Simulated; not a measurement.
One change: `C[O][W]([NH2])(=[O])=[O]` becomes `C[O][Mo]([NH2])(=[O])=[O]`.

PBE0-D4/def2-TZVP geometries, multiplicity 1. Each molecule was computed in one conformer, which needn't be the lowest.

Elements past krypton have def2 core potentials.

```csv
property,`C[O][W]([NH2])(=[O])=[O]`
HOMO energy (PBE/def2-TZVPP) / eV,-6.88
HOMO energy (PBE0/def2-TZVPP) / eV,-8.36
HOMO–LUMO gap (B3LYP/def2-TZVPP) / eV,6.77
HOMO energy (B3LYP/def2-TZVPP) / eV,-8.11
LUMO energy (PBE0/def2-TZVPP) / eV,-1.10
size of the dipole moment (PBE/def2-TZVPP) / D,3.48
```

**Question.** Give the same properties after the change, and the shifts. (Best estimate.)

**Answer.** The calculation gave: 
```tsv
property	`C[O][Mo]([NH2])(=[O])=[O]`	shift
HOMO energy (PBE/def2-TZVPP) / eV	-6.79	0.09
HOMO energy (PBE0/def2-TZVPP) / eV	-8.23	0.13
HOMO–LUMO gap (B3LYP/def2-TZVPP) / eV	5.94	-0.83
HOMO energy (B3LYP/def2-TZVPP) / eV	-8.00	0.11
LUMO energy (PBE0/def2-TZVPP) / eV	-1.82	-0.72
size of the dipole moment (PBE/def2-TZVPP) / D	3.96	0.48
```

With PBE0 the HOMO rises by 0.13 eV and the LUMO falls by 0.72 eV, so the gap narrows by about 0.85 eV. PBE moves the HOMO by 0.09 eV and ωB97M-V by 0.17 eV. Dipoles are sizes alone; their direction can turn.

B3LYP here is the variant with VWN-RPA as its local correlation; programs differ in this.

Positive LUMOs are unbound, so they and the gaps depend on the basis.

Wall times of runs on species here (11 atoms): PBE0-D4/def2-TZVPP single point (2 runs), 2.4 to 4 s each; B97M-V/def2-TZVPP single point (2 runs), 5.5 to 14 s each; PBE0-D4/def2-TZVP relaxation (2 runs), 34 to 39 s each; PBE0-D4/def2-TZVP vibrational analysis (2 runs), 2.1 to 3.4 min each. They ran on 4 threads of Arm Neoverse V2 or Intel Xeon 6975P-C. The hosts were shared, and the program was a development build.
